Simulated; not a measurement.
Results of a calculation; reference values are marked as such.
Te2+, configuration [Kr] 4d8 5s2 5p2 6p2 (not the ground configuration). Level of theory: scalar-relativistic Kohn-Sham, PBE, spin-polarised, spherical densities, point nucleus; open shells are filled with parallel spins first (spin-orbit coupling, left out, can overturn this in heavy ions) (a radial shooting solver on a logarithmic mesh with Libxc functionals).

Local quantities along the radius. ELF = 1/(1 + alpha^2) is the electron localisation function; alpha = (tau - tau_W)/tau_unif compares the Pauli kinetic energy density with that of the uniform gas (summed over spins); 4 pi r^2 rho is in e/bohr; s = |grad rho|/(2 (3 pi^2)^(1/3) rho^(4/3)) is the reduced gradient; r v_xc is r times the local exchange-correlation potential of spin up (hartree bohr). tau is taken from the large components.

| r (bohr) | ELF | alpha | 4 pi r^2 rho | s | r v_xc |
|---|---|---|---|---|---|
| 0.001518 | 0.999 | 0.02359 | 3.732 | 0.6505 | -0.1186 |
| 0.001768 | 0.999 | 0.02401 | 4.816 | 0.6158 | -0.1281 |
| 0.002058 | 0.999 | 0.02466 | 6.190 | 0.5871 | -0.1392 |
| 0.002396 | 0.999 | 0.02557 | 7.915 | 0.5638 | -0.1522 |
| 0.002789 | 0.999 | 0.02681 | 10.06 | 0.5454 | -0.1672 |
| 0.003247 | 0.999 | 0.02845 | 12.71 | 0.5315 | -0.1842 |
| 0.00378 | 0.999 | 0.03061 | 15.93 | 0.5218 | -0.2033 |
| 0.0044 | 0.999 | 0.03344 | 19.78 | 0.5161 | -0.2247 |
| 0.005123 | 0.999 | 0.03716 | 24.30 | 0.5143 | -0.2482 |
| 0.005964 | 0.998 | 0.04210 | 29.49 | 0.5165 | -0.2738 |
| 0.006943 | 0.998 | 0.04877 | 35.29 | 0.5227 | -0.3014 |
| 0.008082 | 0.997 | 0.05791 | 41.54 | 0.5333 | -0.3306 |
| 0.009409 | 0.995 | 0.07074 | 47.98 | 0.5484 | -0.3610 |
| 0.01095 | 0.992 | 0.08920 | 54.24 | 0.5684 | -0.3917 |
| 0.01275 | 0.987 | 0.1165 | 59.82 | 0.5936 | -0.4219 |
| 0.01485 | 0.976 | 0.1582 | 64.17 | 0.6239 | -0.4505 |
| 0.01728 | 0.952 | 0.2233 | 66.81 | 0.6581 | -0.4762 |
| 0.02012 | 0.903 | 0.3274 | 67.42 | 0.6930 | -0.4979 |
| 0.02342 | 0.805 | 0.4929 | 66.06 | 0.7210 | -0.5149 |
| 0.02727 | 0.644 | 0.7430 | 63.31 | 0.7277 | -0.5274 |
| 0.03174 | 0.466 | 1.070 | 60.31 | 0.6917 | -0.5366 |
| 0.03695 | 0.347 | 1.371 | 58.61 | 0.5978 | -0.5457 |
| 0.04302 | 0.319 | 1.460 | 59.69 | 0.4632 | -0.5669 |
| 0.05008 | 0.382 | 1.271 | 64.33 | 0.3435 | -0.6183 |
| 0.0583 | 0.517 | 0.9675 | 71.92 | 0.2859 | -0.6963 |
| 0.06788 | 0.657 | 0.7230 | 80.25 | 0.2936 | -0.7776 |
| 0.07902 | 0.740 | 0.5928 | 86.02 | 0.3452 | -0.8441 |
| 0.09199 | 0.750 | 0.5777 | 86.32 | 0.4188 | -0.8864 |
| 0.1071 | 0.674 | 0.6952 | 80.45 | 0.4920 | -0.9003 |
| 0.1237 | 0.517 | 0.9658 | 71.50 | 0.5261 | -0.8911 |
| 0.144 | 0.355 | 1.348 | 63.27 | 0.4698 | -0.8747 |
| 0.1676 | 0.324 | 1.445 | 60.84 | 0.3247 | -0.8989 |
| 0.1951 | 0.447 | 1.112 | 64.93 | 0.2211 | -1.006 |
| 0.2272 | 0.635 | 0.7585 | 70.97 | 0.2342 | -1.127 |
| 0.2645 | 0.748 | 0.5799 | 71.83 | 0.3289 | -1.204 |
| 0.3079 | 0.759 | 0.5637 | 63.24 | 0.4695 | -1.207 |
| 0.3584 | 0.635 | 0.7576 | 47.59 | 0.6322 | -1.131 |
| 0.4172 | 0.347 | 1.373 | 32.30 | 0.7189 | -1.010 |
| 0.4857 | 0.193 | 2.045 | 23.92 | 0.5194 | -0.9056 |
| 0.5655 | 0.326 | 1.438 | 23.17 | 0.2407 | -1.049 |
| 0.6583 | 0.633 | 0.7618 | 25.30 | 0.2346 | -1.203 |
| 0.7664 | 0.756 | 0.5683 | 24.99 | 0.3703 | -1.281 |
| 0.8922 | 0.719 | 0.6253 | 20.72 | 0.5422 | -1.259 |
| 1.039 | 0.560 | 0.8856 | 14.61 | 0.7127 | -1.163 |
| 1.209 | 0.359 | 1.336 | 9.461 | 0.8136 | -1.049 |
| 1.408 | 0.290 | 1.566 | 6.342 | 0.7804 | -0.9853 |
| 1.639 | 0.407 | 1.208 | 4.651 | 0.7438 | -1.008 |
| 1.908 | 0.595 | 0.8258 | 3.396 | 0.8862 | -1.010 |
| 2.221 | 0.553 | 0.8997 | 2.175 | 1.224 | -0.9077 |
| 2.586 | 0.164 | 2.255 | 1.195 | 1.585 | -0.7646 |
| 3.01 | 0.039 | 4.945 | 0.7051 | 1.233 | -0.5382 |
| 3.504 | 0.120 | 2.711 | 0.6513 | 0.3777 | -0.7828 |
| 4.079 | 0.500 | 0.9995 | 0.7186 | 0.4740 | -0.9073 |
| 4.749 | 0.698 | 0.6576 | 0.6396 | 1.002 | -0.9562 |
| 5.529 | 0.657 | 0.7220 | 0.4028 | 1.782 | -0.7282 |
| 6.436 | 0.460 | 1.083 | 0.1805 | 2.987 | -0.5794 |
| 7.493 | 0.189 | 2.074 | 0.05786 | 5.302 | -0.5345 |
| 8.723 | 0.036 | 5.171 | 0.01260 | 10.56 | -0.4189 |
| 10.15 | 0.003 | 17.45 | 0.001745 | 23.93 | -0.2461 |
| 11.82 | 0.000 | 82.21 | 0.0001466 | 62.73 | -0.1153 |

On this mesh the ELF has minima near r = 0.043, 0.17, 0.49, 1.4, 3.0 bohr, which separate the shells, and maxima near 0.0011 (1.00), 0.092 (0.75), 0.31 (0.76), 0.77 (0.76), 1.9 (0.59), 4.7 (0.70).

Self-consistent cycle (total energy in hartree, residual of the potential): 1: -6787.126044, 5e+00; 2: -6788.487470, 3e+00; 3: -6788.930717, 4e-01; 4: -6788.941175, 4e-02; 5: -6788.941221, 4e-02; 6: -6788.941717, 3e-03; 7: -6788.941713, 6e-05; 8: -6788.941713, 4e-05; 9: -6788.941713, 3e-05; 10: -6788.941713, 4e-07; 11: -6788.941713, 7e-07; 12: -6788.941713, 9e-09.

Timing: the run behind this took 0.29 s of wall time on one thread of Arm Neoverse N1. The host was shared with other jobs, which can slow a run.
